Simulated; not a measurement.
Reactions of `NB(Cl)[O][GeH3]`.

Computed with an electronic-structure code on PBE0-D4/def2-TZVP structures; ΔE is electronic, products minus reactants. CCSD(T)/CBS is the MP2 limit (def2-TZVPP, def2-QZVPP) plus CCSD(T) − MP2 in def2-TZVPP, frozen cores. This one scheme is used for every species. Functionals use def2-TZVPP. For Ge outer-core shells are correlated without core-valence functions, which leaves a few kJ/mol of doubt a bond. Scalar relativity is left out up to krypton. One conformer a species, not always the lowest.

| reaction | B2PLYP (eV) | PBE0-D4 (eV) |
| --- | --- | --- |
| `NB(Cl)[O][GeH3]` + CH₃OH → `NB(Cl)CO` + `[OH][GeH3]` | 1.15 | 1.09 |
| `NB(Cl)[O][GeH3]` + `CO[SiH3]` → `NB(Cl)O[SiH3]` + `C[O][GeH3]` | 0.02 | 0.01 |
| `NB(Cl)[O][GeH3]` + `BO` → `B[O][GeH3]` + `NB(O)Cl` | -0.07 | -0.06 |
| `NB(Cl)[O][GeH3]` + H₂S → `NB(S)Cl` + `[OH][GeH3]` | 0.63 | 0.56 |
| `NB(Cl)[O][GeH3]` + `N[SiH](O)O` → `O[SiH](O)[NH][GeH3]` + `NB(O)Cl` | 0.11 | 0.04 |
| `NB(Cl)[O][GeH3]` + `BO` → `BOB(N)Cl` + `[OH][GeH3]` | 0.22 | 0.23 |
| `NB(Cl)[O][GeH3]` + H₂ → `NBCl` + `[OH][GeH3]` | 0.90 | 0.91 |
| `NB(Cl)[O][GeH3]` + `O[SiH3]` → `NB(Cl)O[SiH3]` + `[OH][GeH3]` | 0.01 | 0.01 |
| `NB(Cl)[O][GeH3]` + `N=C=S` → `S=C=[N][GeH3]` + `NB(O)Cl` | -0.34 | -0.35 |
| `NB(Cl)[O][GeH3]` + `NB(O)F` → `OB(F)[NH][GeH3]` + `NB(O)Cl` | 0.06 | 0.02 |

(1) Give the CCSD(T)/CBS values in the same order. (An estimate is asked.)

Largest T1 diagnostic: 0.019, for `N=C=S`.

Answers

(1) Computed: 1.13, 0.02, -0.04, 0.63, 0.07, 0.23, 0.95, 0.02, -0.34, 0.03 eV.

Wall times of runs on species here (2 to 12 atoms): PBE0-D4/def2-TZVPP single point (22 runs), 0.05 to 3.7 s each on 2 to 4 threads, plus one NVIDIA H100 GPU for one of the runs; PBE0-D4/def2-TZVP vibrational analysis (19 runs), 0.15 s to 2.3 min each on 2 to 4 threads. They ran on various AMD EPYC, Arm Neoverse and Intel Xeon processors (where recorded). Some hosts and some GPUs were shared, so the times are rough. The program was a development build.
